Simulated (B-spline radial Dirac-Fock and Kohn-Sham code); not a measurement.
Level of theory: Dirac-Fock energy differences between relaxed states, corrected for Breit and QED terms; a radial finite-basis atomic code. Free atoms and ions in their tabulated ground configurations, energies from the vacuum level.

Question: Order these levels by binding energy, lowest first.
A. Pt 4s
B. Os⁺ 4p3/2
C. Ru⁷⁺ 3p3/2
D. Cr⁺ 2s
E. Fm⁷⁺ 5p3/2
F. Cm³⁺ 4f5/2

Answer: E (398.5 eV), B (494.5 eV), F (522.7 eV), C (592.3 eV), D (712.5 eV), A (739.2 eV).

Values without a named source are computed, but for edge energies of neutral atoms, which are taken from tables.
